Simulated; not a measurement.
CH3F5OW⁻, that is W(OMe)F5 with one electron more. Charge -1, multiplicity 2. Geometry r2SCAN-D4/def2-SVP, that of the neutral singlet; atoms count from 1.

```xyz
11

W    -0.0171    0.3517   -1.1751
O     0.4070   -0.2780    0.4950
C     0.1410   -0.5862    1.8343
H    -0.1226    0.3389    2.3726
H     1.0366   -1.0383    2.2858
H    -0.7009   -1.2962    1.8822
F    -0.6520    1.0317   -2.7860
F    -0.7877    1.8545   -0.3758
F     0.7530   -1.0844   -2.0718
F    -1.6347   -0.5783   -1.0711
F     1.5773    1.2846   -1.3902
```

In the def2 sets W takes a core potential; there is no spin–orbit coupling. The highest occupied level of the charge -1 doublet lies above zero (up to 0.20 eV). By energy differences its removal costs 1.89 eV (vertical, to the charge 0 singlet, at PBE0-D4/def2-TZVPD); a positive level beside a positive removal energy at the same level points to self-interaction error.

(1) Estimate the Mulliken populations from the PBE0/def2-TZVPD orbitals of the program.

(2) Where does the spin sit?

(3) And the Mayer bond orders between bonded heavy atoms (over 0.3)?

Results:

(1) 
```json
{"atom": "W1", "charge (e)": "2.33", "spin (α − β)": "1.00", "d electrons": "2.92"}
{"atom": "O2", "charge (e)": "-0.51", "spin (α − β)": "-0.04", "d electrons": "–"}
{"atom": "C3", "charge (e)": "-0.46", "spin (α − β)": "0.00", "d electrons": "–"}
{"atom": "H4", "charge (e)": "0.20", "spin (α − β)": "0.00", "d electrons": "–"}
{"atom": "H5", "charge (e)": "0.16", "spin (α − β)": "0.00", "d electrons": "–"}
{"atom": "H6", "charge (e)": "0.20", "spin (α − β)": "0.00", "d electrons": "–"}
{"atom": "F7", "charge (e)": "-0.51", "spin (α − β)": "-0.02", "d electrons": "–"}
{"atom": "F8", "charge (e)": "-0.61", "spin (α − β)": "0.02", "d electrons": "–"}
{"atom": "F9", "charge (e)": "-0.59", "spin (α − β)": "0.01", "d electrons": "–"}
{"atom": "F10", "charge (e)": "-0.61", "spin (α − β)": "0.02", "d electrons": "–"}
{"atom": "F11", "charge (e)": "-0.59", "spin (α − β)": "0.01", "d electrons": "–"}
```
Mulliken values and Mayer orders depend strongly on the basis. With diffuse functions, as here, like atoms can get unlike values, and bond orders can come out too low or too high.

(2) Summed by element: W 1.00, O -0.04, C 0.00, H 0.00, F 0.04, of 1 unpaired in all. Largest on single atoms: W1 1.00, O2 -0.04, F8 0.02.

(3) W1–O2 0.94 (1.83 Å); W1–F7 0.69 (1.86 Å); W1–F8 0.58 (1.87 Å); W1–F9 0.63 (1.86 Å); W1–F10 0.58 (1.87 Å); W1–F11 0.63 (1.86 Å); O2–C3 0.86 (1.40 Å).
